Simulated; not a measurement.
Values are calculated unless marked as measured or tabulated.
All-electron atom: the radium ion Ra11+ in [Xe] 4f14 5d9. Level of theory: scalar-relativistic Kohn-Sham, r2SCAN, spin-polarised, spherical densities, finite nucleus; open shells are filled with parallel spins first (spin-orbit coupling, left out, can overturn this in heavy ions); meta-GGA in the generalised Kohn-Sham scheme; Fermi nuclear charge, rms radius 5.7211 fm (a radial shooting solver on a logarithmic mesh with Libxc functionals).

Normalised radial functions P(r) = r R(r), r in bohr:

```
   r/bohr * 4f down, o 5s up, + 5s down (the largest magnitude, 1.68, reaches the edge; | marks zero, & curves that meet)
0.0006522                             * &
0.0009808                             * &
 0.001475                             *  &
 0.002218                             *  &
 0.003336                             *   &
 0.005016                             *   &
 0.007543                             *   &
  0.01134                             *  &
  0.01706                             &
  0.02565                         &   *
  0.03858                      &      *
  0.05801                          &  | *
  0.08724                             |    *&
   0.1312                             |       o+  *
   0.1973                        &    |                    *
   0.2967                &            |                          *
   0.4461                             |      &              *
   0.6709                             |          *           &
    1.009                             |  *         +o
    1.517                             * &
    2.282                             &
```

4f down: eigenvalue -434.42 eV, 0 radial nodes, <r> = 0.386 bohr, 90 % of the charge inside 0.602 bohr. 5s up: eigenvalue -402.19 eV, 4 radial nodes at r = 0.0167, 0.0680, 0.176, 0.402 bohr, <r> = 0.728 bohr, 90 % of the charge inside 1.03 bohr. 5s down: eigenvalue -401.07 eV, 4 radial nodes at r = 0.0167, 0.0680, 0.176, 0.401 bohr, <r> = 0.727 bohr, 90 % of the charge inside 1.03 bohr.

Timing: the calculation behind this took 0.33 s on one thread (processor not recorded).
